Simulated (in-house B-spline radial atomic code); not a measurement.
Binding energies in the californium ion Cf³²⁺

NIST's tabulated ground configuration is [Kr] 4d10 4f14 5s2 5p4; each binding energy is the energy of the ion with one electron taken from that subshell, relaxed, less that of the parent. Level of theory: Dirac-Hartree-Fock, average of configuration, Fermi nucleus of rms radius 5.84348 fm; calculated with a B-spline radial code for spherical atoms. Energies include first-order Breit, QED and recoil terms.

| subshell | X-ray name | binding energy (eV) | -ε (eV) | relaxation (eV) |
| --- | --- | --- | --- | --- |
| 1s | K | 135938 | 136954.0 | 94.0 |
| 2s | L1 | 27014.9 | 27198.0 | 50.0 |
| 3s | M1 | 7742.6 | 7794.9 | 23.0 |
| 3d3/2 | M4 | 5461.9 | 5497.4 | 24.6 |
| 3d5/2 | M5 | 5223.9 | 5254.9 | 23.4 |
| 4s | N1 | 2759.5 | 2773.3 | 5.9 |
| 4d3/2 | N4 | 1927.3 | 1934.6 | 5.1 |
| 4d5/2 | N5 | 1865.4 | 1871.5 | 4.7 |
| 4f5/2 | N6 | 1472.3 | 1478.3 | 5.6 |
| 4f7/2 | N7 | 1455.6 | 1460.9 | 5.4 |
| 5s | O1 | 1267.7 | 1270.9 | 0.7 |
| 5p | O2,3 | 1112.9 | 1114.9 | 0.6 |

Relaxation = -ε minus the binding energy without Breit, QED and recoil terms.

Emission lines follow as differences of binding energies, with λ = 12398.42 eV·Å / E:

```json
{"line": "M5-N7", "holes": "3d5/2 → 4f7/2", "energy (eV)": "3768.3", "wavelength (Å)": "3.2902"}
{"line": "M4-N6", "holes": "3d3/2 → 4f5/2", "energy (eV)": "3989.6", "wavelength (Å)": "3.1077"}
```

Problem. What does it cost to remove both a 3s and a 5p electron?

Solution. 8904.9 eV, which is 49.41 eV more than the two single binding energies together.

Problem. What does it cost to remove two 1s electrons?

Solution. 274200 eV, which is 2328 eV more than the two single binding energies together.

Run times: 23 timed runs behind this took 0.55 to 1.1 s of wall time each (median 0.59 s), on one thread (processor not recorded).
